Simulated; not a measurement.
**Cost against result**

Saddle point of C5H13B, singlet (C₃H₉B ([CH3][B]([CH3])[CH3]) + C₂H₄ (C=C) → C₅H₁₃B ([CH3][CH2][CH2][B]([CH3])[CH3]); bonds formed: B1–C5, C2–C6; bonds broken: B1–C2), PBE0-D4/def2-TZVP structure:

| atom | x (Å) | y (Å) | z (Å) |
| --- | --- | --- | --- |
| B1 | -0.1495 | -0.2671 | 0.1795 |
| C2 | 0.5032 | 1.4805 | 0.0907 |
| C3 | -1.6522 | 0.0529 | 0.6305 |
| C4 | 0.8500 | -0.9943 | 1.1953 |
| C5 | -0.1363 | -0.9999 | -1.3099 |
| C6 | 0.5597 | 0.2335 | -1.4734 |
| H7 | 0.4690 | 1.4755 | 1.1815 |
| H8 | 1.5034 | 1.8124 | -0.1807 |
| H9 | -0.2376 | 2.1900 | -0.2695 |
| H10 | -2.2286 | 0.5917 | -0.1293 |
| H11 | -2.1841 | -0.8828 | 0.8297 |
| H12 | -1.6863 | 0.6510 | 1.5487 |
| H13 | 0.9026 | -0.4793 | 2.1619 |
| H14 | 1.8764 | -1.0682 | 0.8173 |
| H15 | 0.5125 | -2.0167 | 1.3939 |
| H16 | -1.1179 | -1.0862 | -1.7596 |
| H17 | 0.4560 | -1.9066 | -1.3153 |
| H18 | 0.1198 | 1.0178 | -2.0757 |
| H19 | 1.6398 | 0.1956 | -1.5156 |

Barriers are electronic and count from the start structure reached by relaxing down the imaginary mode.

Basis: as named in each row; cores frozen in the correlated methods. B3LYP uses VWN-RPA correlation. Extrapolation: Hartree–Fock as exp(−7.88 √X), correlation as X^−2.97.

Times are rough, for one single point on 4 threads of a shared host (AMD EPYC 7R13), with one NVIDIA H100 (or a share of it) where marked.

The estimate by CCSD(T) at an estimated basis limit (MP2 extrapolated from triple and quadruple zeta, plus CCSD(T) − MP2 in triple zeta) is 1.140 eV.

```json
{"method": "HF", "basis": "STO-3G", "time (s)": "under 1", "barrier (eV)": "1.619", "method less estimate": "0.479"}
{"method": "SPW92", "basis": "def2-SVP", "time (s)": "under 1", "barrier (eV)": "0.216", "method less estimate": "-0.924"}
{"method": "PBE-D4", "basis": "STO-3G", "time (s)": "under 1", "barrier (eV)": "0.413", "method less estimate": "-0.727"}
{"method": "PBE-D4", "basis": "def2-SVP", "time (s)": "1", "barrier (eV)": "0.721", "method less estimate": "-0.419"}
{"method": "B3LYP-D4", "basis": "6-31G", "time (s)": "1", "barrier (eV)": "1.428", "method less estimate": "0.288"}
{"method": "PBE0-D4", "basis": "def2-SVP", "time (s)": "2", "barrier (eV)": "0.818", "method less estimate": "-0.322"}
{"method": "SPW92", "basis": "def2-TZVPP", "time (s)": "2 (H100)", "barrier (eV)": "0.341", "method less estimate": "-0.799"}
{"method": "PBE-D4", "basis": "def2-TZVPP", "time (s)": "2 (H100)", "barrier (eV)": "0.822", "method less estimate": "-0.318"}
{"method": "PBE0-D4", "basis": "def2-TZVPP", "time (s)": "2 (H100)", "barrier (eV)": "0.894", "method less estimate": "-0.246"}
{"method": "BHLYP-D4", "basis": "def2-TZVPP", "time (s)": "2 (H100)", "barrier (eV)": "1.445", "method less estimate": "0.305"}
{"method": "B3LYP-D4", "basis": "def2-TZVPP", "time (s)": "2 (H100)", "barrier (eV)": "1.305", "method less estimate": "0.165"}
{"method": "r2SCAN0-D4", "basis": "def2-TZVPP", "time (s)": "2 (H100)", "barrier (eV)": "0.995", "method less estimate": "-0.145"}
{"method": "CAM-B3LYP-D4", "basis": "def2-TZVPP", "time (s)": "2 (H100)", "barrier (eV)": "1.298", "method less estimate": "0.158"}
{"method": "BLYP-D4", "basis": "def2-TZVPP", "time (s)": "2 (H100)", "barrier (eV)": "1.265", "method less estimate": "0.125"}
{"method": "wB97X-V", "basis": "def2-TZVPP", "time (s)": "3 (H100)", "barrier (eV)": "1.107", "method less estimate": "-0.033"}
{"method": "r2SCAN-D4", "basis": "def2-TZVPP", "time (s)": "3 (H100)", "barrier (eV)": "0.967", "method less estimate": "-0.173"}
{"method": "wB97M-V", "basis": "def2-TZVPP", "time (s)": "3 (H100)", "barrier (eV)": "1.098", "method less estimate": "-0.042"}
{"method": "RPA on PBE", "basis": "def2-TZVPP", "time (s)": "3 (H100)", "barrier (eV)": "1.101", "method less estimate": "-0.039"}
{"method": "B2PLYP", "basis": "def2-TZVPP", "time (s)": "4 (H100)", "barrier (eV)": "1.260", "method less estimate": "0.120"}
{"method": "PBE-QIDH", "basis": "def2-TZVPP", "time (s)": "4 (H100)", "barrier (eV)": "0.898", "method less estimate": "-0.242"}
{"method": "MP2", "basis": "def2-QZVPP", "time (s)": "4 (H100)", "barrier (eV)": "0.901", "method less estimate": "-0.238"}
{"method": "B97M-V", "basis": "def2-TZVPP", "time (s)": "4 (H100)", "barrier (eV)": "1.147", "method less estimate": "0.007"}
{"method": "wB97M-V", "basis": "def2-SVP", "time (s)": "5", "barrier (eV)": "0.999", "method less estimate": "-0.141"}
{"method": "CCSD(T)", "basis": "def2-TZVPP", "time (s)": "6 (H100)", "barrier (eV)": "1.121", "method less estimate": "-0.019"}
{"method": "CCSD(T)", "basis": "def2-SVP", "time (s)": "24", "barrier (eV)": "1.174", "method less estimate": "0.034"}
```

All methods are single points on the PBE0-D4 structures.

No T1 diagnostic of these runs exceeds 0.011.

Labels in which every atom is bracketed show which atoms are joined, not bond orders.
